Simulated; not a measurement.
The numbers below are computed, except where a source is named.
Species: Ca IV. Configuration: [Ne] 3s2 3p5 (the NIST ground configuration). Level of theory: non-relativistic Kohn-Sham, revPBE, spin-polarised, spherical densities, point nucleus; open shells are filled with parallel spins first (a radial shooting solver on a logarithmic mesh with Libxc functionals).

Local quantities along the radius. ELF = 1/(1 + alpha^2) is the electron localisation function; alpha = (tau - tau_W)/tau_unif compares the Pauli kinetic energy density with that of the uniform gas (summed over spins); 4 pi r^2 rho is in e/bohr; r v_xc is r times the local exchange-correlation potential of spin up (hartree bohr); -r V(r) is the screened charge that the Kohn-Sham potential of spin up presents (atomic units).

| r (bohr) | ELF | alpha | 4 pi r^2 rho | r v_xc | -r V(r) |
|---|---|---|---|---|---|
| 0.004593 | 1.000 | 0.01352 | 1.176 | -0.1100 | 19.75 |
| 0.005839 | 1.000 | 0.01446 | 1.808 | -0.1289 | 19.67 |
| 0.007483 | 1.000 | 0.01580 | 2.779 | -0.1530 | 19.57 |
| 0.009513 | 1.000 | 0.01764 | 4.142 | -0.1812 | 19.44 |
| 0.01209 | 1.000 | 0.02030 | 6.038 | -0.2147 | 19.28 |
| 0.0155 | 0.999 | 0.02445 | 8.656 | -0.2553 | 19.06 |
| 0.0197 | 0.999 | 0.03077 | 11.83 | -0.3000 | 18.80 |
| 0.02525 | 0.998 | 0.04172 | 15.60 | -0.3506 | 18.47 |
| 0.03209 | 0.996 | 0.06075 | 19.24 | -0.4013 | 18.07 |
| 0.0408 | 0.991 | 0.09762 | 22.14 | -0.4497 | 17.59 |
| 0.05228 | 0.969 | 0.1799 | 23.44 | -0.4912 | 17.00 |
| 0.06646 | 0.882 | 0.3658 | 22.53 | -0.5165 | 16.32 |
| 0.08517 | 0.605 | 0.8077 | 19.88 | -0.5242 | 15.49 |
| 0.1083 | 0.311 | 1.488 | 17.44 | -0.5189 | 14.57 |
| 0.1376 | 0.267 | 1.655 | 17.30 | -0.5435 | 13.56 |
| 0.1764 | 0.483 | 1.035 | 20.27 | -0.6692 | 12.48 |
| 0.2242 | 0.744 | 0.5864 | 23.79 | -0.7970 | 11.37 |
| 0.285 | 0.848 | 0.4237 | 23.94 | -0.8711 | 10.20 |
| 0.3653 | 0.822 | 0.4661 | 18.61 | -0.8583 | 9.008 |
| 0.4643 | 0.494 | 1.012 | 11.12 | -0.7510 | 7.888 |
| 0.595 | 0.114 | 2.785 | 6.322 | -0.5900 | 6.748 |
| 0.7564 | 0.297 | 1.537 | 6.164 | -0.7775 | 5.990 |
| 0.9616 | 0.800 | 0.4995 | 7.209 | -0.9502 | 5.271 |
| 1.232 | 0.883 | 0.3639 | 6.114 | -0.9898 | 4.597 |
| 1.567 | 0.819 | 0.4706 | 3.372 | -0.8497 | 4.060 |
| 1.991 | 0.565 | 0.8773 | 1.162 | -0.5853 | 3.635 |
| 2.552 | 0.147 | 2.409 | 0.2249 | -0.4947 | 3.502 |
| 3.244 | 0.011 | 9.668 | 0.02426 | -0.3809 | 3.381 |
| 4.157 | 0.000 | 70.35 | 0.001034 | -0.1589 | 3.159 |

On this mesh the ELF has minima near r = 0.12, 0.60 bohr, which separate the shells, and maxima near 0.32 (0.85), 1.2 (0.88).

Self-consistent cycle (total energy in hartree, residual of the potential): 1: -673.319832, 5e+00; 2: -674.373205, 3e+00; 3: -674.939496, 2e-01; 4: -674.940120, 8e-02; 5: -674.940593, 1e-03; 6: -674.940593, 3e-04; 7: -674.940593, 9e-05; 8: -674.940593, 2e-06; 9: -674.940593, 1e-06; 10: -674.940593, 6e-07; 11: -674.940593, 3e-08; 12: -674.940593, 5e-09; 13: -674.940593, 8e-10.

Cost: the run behind this needed 0.11 s (wall time) on one thread (processor not recorded).
